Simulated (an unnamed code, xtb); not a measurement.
One start, two levels: C3H12Si2 (intended: SMILES CCC([SiH3])[SiH3]), torsions set: C1-C2-C3-Si4 = 120 deg, H6-C1-C2-C3 = 0 deg, Si5-C3-Si4-H12 = 180 deg.

```xyz
17

C     -1.6257    -1.0044    -0.3261
C     -0.1136    -1.1996    -0.4448
C      0.6590     0.1311    -0.4135
Si     1.8489     0.1537     1.0361
Si    -0.4811     1.6171    -0.2462
H     -1.8792     0.0721    -0.2392
H     -1.9941    -1.5206     0.5855
H     -2.1431    -1.4357    -1.2093
H      0.2374    -1.8700     0.3704
H      0.0804    -1.7139    -1.4119
H      1.2586     0.2440    -1.3416
H      2.7606    -0.9963     0.9419
H      1.0933     0.0810     2.2956
H      2.6291     1.3996     1.0097
H     -1.3233     1.7490    -1.4437
H     -1.3315     1.4536     0.9422
H      0.3244     2.8394    -0.1053
```
Charge 0, spin multiplicity 1.

With GFN2-xTB in xtb the first stationary point (minimum) lies 16.4 kcal/mol below the start; the intended bonds are there; point group Cs.

Task: What does PBE0/def2-TZVP, restricted (unnamed code) give from the same start?

Result: The same connectivity: the first stationary point (minimum) lies 14.1 kcal/mol below the start; the intended bonds are there; point group Cs.
Bonds (Å): C1–C2 1.521, C1–H6 1.093, C1–H7 1.093, C1–H8 1.092, C2–C3 1.541, C2–H9 1.096, C2–H10 1.096, C3–Si4 1.882, C3–Si5 1.882, C3–H11 1.100, Si4–H12 1.490, Si4–H13 1.488, Si4–H14 1.488, Si5–H15 1.491 (the first ones only); angles (°): C2–C1–H6 111.8, C2–C1–H7 111.8, C2–C1–H8 110.7, H6–C1–H7 107.3, H6–C1–H8 107.5, H7–C1–H8 107.6, C1–C2–C3 114.7, C1–C2–H9 109.0, C1–C2–H10 109.0, C3–C2–H9 109.0, C3–C2–H10 109.0, H9–C2–H10 105.9, C2–C3–Si4 113.8, C2–C3–Si5 113.8 (the first ones only). PBE0: Another start of this set ends 0.61 kcal/mol lower at this level (same bonds; that end against this one: another conformation, C–C–C–Si torsions 61/174° against 64/65°; C1). Bonds are judged by distance (1.2 times the sum of covalent radii, 1.32 for bridging hydrogen, 1.5 where pieces are held stiffly; atoms across a flat four-ring of two O, N, S or halogen bridges, and doubly bridged s-block atoms, are not joined).
